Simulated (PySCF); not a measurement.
# Electronic structure of Ac⁶⁴⁺ (actinium, charge +64) at the UHF level

Configuration: [Ar] 3d7, high-spin 4F determinant. Calculation: PySCF 2.14, in an even-tempered Gaussian basis (17 s from 18 bohr⁻², ratio 2.5; 13 p from 24 bohr⁻², ratio 2.5; 7 d from 24 bohr⁻², ratio 2.5; 4 f from 94 bohr⁻², ratio 2.7; 3 g from 140 bohr⁻², ratio 2.7); scalar relativity by spin-free X2C-1e.

```
Total energy             : -21736.072759 hartree
One-electron energy      : -24437.6566 hartree
Hartree (Coulomb) energy : 2989.0777 hartree
Exchange energy          : -287.4938 hartree
⟨S²⟩                     : 3.7501
⟨L²⟩                     : 12.001
Sum of ⟨r⟩               : 2.634 bohr
Sum of ⟨r²⟩              : 0.3932 bohr²
```

```
shell  electrons  mean orbital energy (eV)  spread (eV)  rms radius, mean of both spins (bohr)
 1s α          1                 -111831.2            0                                 0.0161
 1s β          1                 -111830.5            0                                 0.0161
 2s α          1                  -24329.9            0                                 0.0647
 2s β          1                  -24297.8            0                                 0.0647
 2p α          3                  -21259.7            0                                 0.0605
 2p β          3                  -21225.1            0                                 0.0605
 3s α          1                   -9038.6            0                                  0.160
 3s β          1                   -8997.0            0                                  0.160
 3p α          3                   -8148.7            0                                  0.163
 3p β          3                   -8099.2            0                                  0.163
 3d α          5                   -7355.2        9.804                                  0.147
 3d β          2                   -7327.9            0                                  0.147
```

Spin-orbit coupling is strong in this species (close to jj coupling), so the high-spin LS determinant is a model state, not a physical level.

Densities and radii are taken from the X2C orbitals without a picture-change correction, which distorts them close to the nucleus.

Spin-orbit constants ζ (cm⁻¹) from the X2C one-electron operator on these orbitals: bare nucleus, nucleus screened by l(l+1)(2l+1)/3 electrons, and screened by the Breit-Pauli mean field of the electrons.

```tsv
shell	bare	screened nucleus	mean field
2p	15760000	15410000	15300000
3p	3953000	3865000	3842000
3d	610400	541800	534900
```

To first order the Landé constant is A = -178300 cm⁻¹, so the lowest level has J = 9/2 and lies 99.5 eV below the centre of the term. This holds in LS coupling only, and this species is close to jj coupling.
